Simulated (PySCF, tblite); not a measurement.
Isomers of C7H13P, one GFN2-xTB conformer each. Single-point energies are computed at PBE0/pcSseg-1 (PySCF, gas phase, no added dispersion term), electronic only.

| SMILES | GFN2-xTB relative energy (kcal/mol) |
| --- | --- |
| CCCP1CC=CC1 | 5.0 |
| CC(C)C1=CCPC1 | 0.0 |
| C=[P@]1(C)C=C(C)CC1 | 36.2 |
| CCP1CC=C(C)C1 | 0.7 |
| C=CC[P@@](=C)(C)C=C | 73.6 |
| C#CP(CC)C(C)C | 40.8 |
| CCC1=CP(C)CC1 | 1.5 |

Conformers: `[CH3:1][CH2:2][CH2:3][P:4]1[CH2:5][CH:6]=[CH:7][CH2:8]1` with C1–C2–C3–P4 178°, C2–C3–P4–C5 84°, C3–P4–C5–C6 80°, P4–C5–C6–C7 13°, C6–C7–C8–P4 -13°, C3–P4–C8–C7 -82°; `[CH3:1][CH:2]([CH3:3])[C:4]1=[CH:5][CH2:6][PH:7][CH2:8]1` with C1–C2–C4–C5 -115°, C4–C5–C6–P7 -16°, C5–C6–P7–C8 21°, C6–P7–C8–C4 -22°, C2–C4–C8–P7 -164°; `[CH2:1]=[P@:2]1([CH3:3])[CH:4]=[C:5]([CH3:6])[CH2:7][CH2:8]1` with C1–P2–C4–C5 -152°, C4–C5–C7–C8 15°, C5–C7–C8–P2 -22°, C1–P2–C8–C7 141°; `[CH3:1][CH2:2][P:3]1[CH2:4][CH:5]=[C:6]([CH3:7])[CH2:8]1` with C1–C2–P3–C4 -174°, C2–P3–C4–C5 81°, P3–C4–C5–C6 13°, C5–C6–C8–P3 -14°, C2–P3–C8–C6 -79°; `[CH2:1]=[CH:2][CH2:3][P@@:4](=[CH2:5])([CH3:6])[CH:7]=[CH2:8]` with C1–C2–C3–P4 99°, C2–C3–P4–C5 -176°, C3–P4–C7–C8 148°; `[CH:1]#[C:2][P:3]([CH2:4][CH3:5])[CH:6]([CH3:7])[CH3:8]` with C2–P3–C4–C5 68°, C2–P3–C6–C7 -68°; `[CH3:1][CH2:2][C:3]1=[CH:4][P:5]([CH3:6])[CH2:7][CH2:8]1` with C1–C2–C3–C4 0°, C3–C4–P5–C6 89°, C4–P5–C7–C8 18°, P5–C7–C8–C3 -21°, C2–C3–C8–C7 -166°.

What does PBE0/pcSseg-1 give for the same structures?

| SMILES | PBE0/pcSseg-1 E (Eh) | PBE0/pcSseg-1 (kcal/mol) | GFN2-xTB (kcal/mol) | point group |
| --- | --- | --- | --- | --- |
| CCP1CC=C(C)C1 | -615.40059 | 0.0 | 0.7 | C1 |
| CCC1=CP(C)CC1 | -615.39993 | 0.4 | 1.5 | C1 |
| CC(C)C1=CCPC1 | -615.39432 | 3.9 | 0.0 | C1 |
| CCCP1CC=CC1 | -615.39417 | 4.0 | 5.0 | C1 |
| C=[P@]1(C)C=C(C)CC1 | -615.34597 | 34.3 | 36.2 | C1 |
| C#CP(CC)C(C)C | -615.33835 | 39.1 | 40.8 | C1 |
| C=CC[P@@](=C)(C)C=C | -615.29903 | 63.7 | 73.6 | C1 |

GFN2-xTB puts CC(C)C1=CCPC1 lowest instead; measured from each level's own lowest isomer, the values differ by up to 9.9 kcal/mol (C=CC[P@@](=C)(C)C=C: 73.6 against 63.7). Neighbours under 2.5 kcal/mol apart (CCP1CC=C(C)C1 and CCC1=CP(C)CC1; CC(C)C1=CCPC1 and CCCP1CC=CC1) can change places with a better method, another conformer or zero-point energy.

Which frontier levels, dipoles and rotational constants go with these structures?

```csv
SMILES,"HOMO (eV, PBE0/pcSseg-1)",LUMO (eV),dipole (D),"A, B, C (MHz)"
CCP1CC=C(C)C1,-6.52,0.55,1.46,"2601, 1249, 1042"
CCC1=CP(C)CC1,-6.23,0.13,1.97,"3092, 1090, 944.3"
CC(C)C1=CCPC1,-6.69,0.42,1.54,"3298, 1017, 955.8"
CCCP1CC=CC1,-6.59,0.42,1.19,"3186, 981.8, 951.2"
C=[P@]1(C)C=C(C)CC1,-5.05,-0.28,4.06,"2990, 1206, 1106"
C#CP(CC)C(C)C,-6.69,0.14,1.37,"2124, 1351, 908.9"
C=CC[P@@](=C)(C)C=C,-5.19,-0.60,2.62,"2593, 1134, 1002"
```

What happens when harmonic zero-point energies from GFN2-xTB frequencies are added?

```json
{"SMILES": "CCP1CC=C(C)C1", "ZPE (kcal/mol)": "112.6", "electronic (kcal/mol)": "0.0", "with ZPE (kcal/mol)": "0.0"}
{"SMILES": "CCC1=CP(C)CC1", "ZPE (kcal/mol)": "113.1", "electronic (kcal/mol)": "0.4", "with ZPE (kcal/mol)": "0.9"}
{"SMILES": "CC(C)C1=CCPC1", "ZPE (kcal/mol)": "112.4", "electronic (kcal/mol)": "3.9", "with ZPE (kcal/mol)": "3.7"}
{"SMILES": "CCCP1CC=CC1", "ZPE (kcal/mol)": "113.0", "electronic (kcal/mol)": "4.0", "with ZPE (kcal/mol)": "4.4"}
{"SMILES": "C=[P@]1(C)C=C(C)CC1", "ZPE (kcal/mol)": "110.0", "electronic (kcal/mol)": "34.3", "with ZPE (kcal/mol)": "31.7"}
{"SMILES": "C#CP(CC)C(C)C", "ZPE (kcal/mol)": "111.0", "electronic (kcal/mol)": "39.1", "with ZPE (kcal/mol)": "37.5"}
{"SMILES": "C=CC[P@@](=C)(C)C=C", "ZPE (kcal/mol)": "107.5", "electronic (kcal/mol)": "63.7", "with ZPE (kcal/mol)": "58.6"}
```

The zero-point energies span 5.6 kcal/mol. The order is unchanged.

As an exercise, what shares would exp(−E/RT) give at 1000 K from these electronic energies alone (no entropy, no degeneracies)?

RT = 1.987 kcal/mol: CCP1CC=C(C)C1 48.1 %, CCC1=CP(C)CC1 39.0 %, CC(C)C1=CCPC1 6.6 %, CCCP1CC=CC1 6.3 %, C=[P@]1(C)C=C(C)CC1 under 0.1 %, C#CP(CC)C(C)C under 0.1 %, C=CC[P@@](=C)(C)C=C under 0.1 %.

Wall times with 21 atoms in the input, where recorded: PBE0/pcSseg-1 NMR shielding in PySCF (7 runs), 29 s to 1.9 min each. They ran on one thread of Arm Neoverse V1 or Arm Neoverse V2 (where recorded). Some hosts were shared with other jobs, which can slow a run.
